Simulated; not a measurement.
Cost and result up the ladder for cis-Cu(NCS)2(en)2 (C6H16CuN6S2) (31 atoms). Total charge 0; doublet. Geometry: PBE-D4/def2-SVP.

```xyz
31

C     0.788   -2.959    1.645
C     2.068    2.181    0.181
C    -2.141   -0.643    1.345
C    -1.420    0.256    2.354
C     0.791   -0.274   -2.488
C     0.237    1.139   -2.689
Cu    0.747   -0.333    0.596
N     1.337   -2.306    0.795
N     1.120    1.677    0.739
N    -1.391   -0.690    0.086
N    -0.032   -0.203    2.513
N     1.619   -0.423   -1.279
N    -0.768    1.531   -1.693
S     0.005   -3.744    2.832
S     3.317    2.805   -0.635
H    -1.577    0.095   -0.578
H    -1.547   -1.575   -0.408
H    -3.191   -0.290    1.228
H    -2.186   -1.672    1.761
H    -1.381    1.301    1.983
H    -1.975    0.261    3.319
H     0.010   -1.124    2.990
H     0.536    0.479    3.031
H     2.414    0.240   -1.300
H     1.997   -1.378   -1.196
H     1.383   -0.538   -3.395
H    -0.044   -1.002   -2.425
H     1.098    1.849   -2.741
H    -0.240    1.148   -3.691
H    -1.293    2.341   -2.042
H    -0.284    1.854   -0.837
```

The program on 2 threads of AMD EPYC 7R13 on a shared host and a share (18 GiB) of an NVIDIA H100 80GB HBM3. Times are rough, and most runs start from the orbitals of an earlier one. PBE0-D4/def2-TZVP serves as the yardstick here, not as an exact answer. Differences are given only for rows in sets of like size (and for xTB, whose basis is part of the method), since another set adds its own error. Binding counts from free atoms at the same level (C triplet, Cu doublet, N quartet, S triplet, H doublet; other spins of the atoms weren't run), without zero-point energy or a counterpoise term.

Correlated methods freeze 31 core orbitals. The rows differ in basis, and correlated rows in double-zeta sets carry the largest basis error. Single mean-field runs in def2-TZVP are fitted with def2-universal-jkfit. No other spin state of charge 0 was run. Another isomer (doublet) lies 0.32 eV lower at PBE0-D4/def2-TZVP; other spin states weren't run for this one.

Run but left out: HF/STO-3G (⟨S²⟩ 1.85, where a pure state has 0.75).

Correlated methods converge slowly with the basis, most of all in double-zeta sets.

| level | functions | wall time | binding energy per atom (eV) | difference from PBE0-D4/def2-TZVP (eV) |
| --- | --- | --- | --- | --- |
| MP2/def2-SVP | 315 | 6 s | 3.79 | – |
| PBE-D4/def2-SVP | 315 | 7.5 s | 4.20 | – |
| HF/def2-TZVP | 587 | 8.6 s | 2.68 | -1.32 |
| PBE0-D4/def2-SVP | 315 | 9 s | 4.07 | – |
| PBE-D4/def2-TZVP (with forces) | 587 | 10 s | 4.13 | 0.12 |
| PBE0-D4/def2-TZVP | 587 | 11 s | 4.00 | 0.00 |
| r2SCAN-D4/def2-TZVP | 587 | 15 s | 3.99 | -0.01 |
